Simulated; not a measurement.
Cartesian coordinates in Å:
```
C 1.4045 -1.8872 -0.3666
S -0.1586 -1.1041 -0.7958
C -0.0822 0.3584 0.2198
O -0.2449 0.0090 1.5901
Si -1.4358 1.5512 -0.3882
H 1.4481 -2.0767 0.7052
H 2.2502 -1.2721 -0.6785
H 1.4411 -2.8380 -0.8994
H 0.9027 0.8207 0.0574
H -0.1806 0.8133 2.1153
H -1.5937 2.5974 0.6613
H -2.7211 0.8304 -0.5583
H -1.0299 2.1978 -1.6622
```

Total charge 0; spin multiplicity 1.

List the B3LYP/def2-TZVPP orbital energies in eV. (Estimate.)

The calculation gave: Occupied: -2417.79, -1798.96, -520.87, -278.77, -277.40, -215.76, -160.35, -160.24, -160.09, -143.53, -98.84, -98.84, -98.83, -28.28, -21.82, -19.11, -16.31, -15.05, -14.08, -12.17, -11.83, -11.67, -11.04, -9.78, -9.59, -9.31, -8.67, -7.46, -6.45. Lowest empty: 0.05, 0.38, 0.86, 1.09, 1.33, 1.73, 1.83, 2.20.

B3LYP here is the variant with VWN-RPA as its local correlation; programs differ in this.
